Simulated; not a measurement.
The numbers below are computed, except where a source is named.
Bk V, configuration [Rn] 5f7. Code: a radial shooting solver on a logarithmic mesh with Libxc functionals. Model: Dirac Kohn-Sham, PBE, spin-unpolarised, spherical densities, finite nucleus; open shells fill j = l - 1/2 first; Fermi nuclear charge, rms radius 5.82 fm (estimated from 0.836 A^(1/3) + 0.57 fm).

Unscreened Slater integrals over Kohn-Sham orbitals (cm^-1). Large and small components are both included. Empty in this configuration: 6d3/2.

| integral | value |
|---|---|
| F0(5f7/2,5f7/2) | 176150 |
| F2(5f7/2,5f7/2) | 88085 |
| F4(5f7/2,5f7/2) | 57649 |
| F6(5f7/2,5f7/2) | 42366 |
| F0(5f7/2,5f5/2) | 178160 |
| F2(5f7/2,5f5/2) | 89098 |
| F4(5f7/2,5f5/2) | 58332 |
| G2(5f7/2,5f5/2) | 88970 |
| G4(5f7/2,5f5/2) | 58263 |
| G6(5f7/2,5f5/2) | 42830 |
| F0(5f7/2,6p3/2) | 137040 |
| F2(5f7/2,6p3/2) | 59821 |
| G2(5f7/2,6p3/2) | 37026 |
| G4(5f7/2,6p3/2) | 27861 |
| F0(5f7/2,6p1/2) | 151270 |
| G4(5f7/2,6p1/2) | 37807 |
| F0(5f7/2,6d3/2) | 111370 |
| F2(5f7/2,6d3/2) | 39641 |
| G3(5f7/2,6d3/2) | 17184 |
| G5(5f7/2,6d3/2) | 13165 |
| F0(5f5/2,5f5/2) | 180240 |
| F2(5f5/2,5f5/2) | 90207 |
| F4(5f5/2,5f5/2) | 59095 |
| F0(5f5/2,6p3/2) | 137850 |
| F2(5f5/2,6p3/2) | 59251 |
| G2(5f5/2,6p3/2) | 35522 |
| G4(5f5/2,6p3/2) | 26906 |
| F0(5f5/2,6p1/2) | 152390 |
| G2(5f5/2,6p1/2) | 50371 |
| F0(5f5/2,6d3/2) | 111790 |
| F2(5f5/2,6d3/2) | 38931 |
| G1(5f5/2,6d3/2) | 20599 |
| G3(5f5/2,6d3/2) | 16301 |
| F0(6p3/2,6p3/2) | 120430 |
| F2(6p3/2,6p3/2) | 66329 |
| F0(6p3/2,6p1/2) | 128060 |
| G2(6p3/2,6p1/2) | 65458 |
| F0(6p3/2,6d3/2) | 103020 |
| F2(6p3/2,6d3/2) | 52897 |
| G1(6p3/2,6d3/2) | 62276 |
| G3(6p3/2,6d3/2) | 39307 |
| F0(6p1/2,6p1/2) | 138220 |
| F0(6p1/2,6d3/2) | 107000 |
| G1(6p1/2,6d3/2) | 49483 |
| F0(6d3/2,6d3/2) | 92367 |
| F2(6d3/2,6d3/2) | 50277 |

Cost: the calculation behind this needed 0.23 s of wall time on one thread (processor not recorded).
